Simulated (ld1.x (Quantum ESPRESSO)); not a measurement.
nitrogen: PAW pseudisation with LDA (PZ), scalar-relativistic reference atom.

* Element: nitrogen (N)
* Generator: ld1.x (Quantum ESPRESSO) 7.5
* Type: PAW
* Functional: LDA (PZ)
* Relativity: scalar-relativistic
* Frozen core: [He]
* Valence charge: 5
* Reference configuration: 2s2 2p1 (charge +2)
* Partial waves: 2s (bound): rcut 0.80, rcutus 1.10 bohr; 2s channel at -3.05 Ry: rcut 0.80, rcutus 1.10 bohr; 2p (bound): rcut 1.75, rcutus 2.25 bohr; 2p channel at -0.6 Ry: rcut 1.75, rcutus 2.25 bohr
* Local potential: all-electron potential smoothed inside 1.05 bohr (lloc = -2)
* Core correction: Bessel-smoothed model core, default radius (core density twice the valence density)
* Augmentation charge: BESSEL, radius 0.85 bohr

Calculated quality:

- Cutoffs needed: 15 Ry and 25 Ry (the cutoffs (Ry, on a coarse ladder) from which the occupation-weighted sum of valence levels, in a spherical-Bessel basis at the reference potential, stays within 10 and 1 mRy of its value at 400 Ry)
- Ghost test: no extra level below or beside the all-electron valence levels (s, p tested) (spherical-Bessel basis up to 400 Ry, 20 bohr box)
- Configuration tests: test run stopped at test 3 of 9 (negative rho)
- Lowest eigenvalue of the overlap operator: 0.57 (s channel)

Generation and tests took about 0.77 s on one core of a shared server CPU.
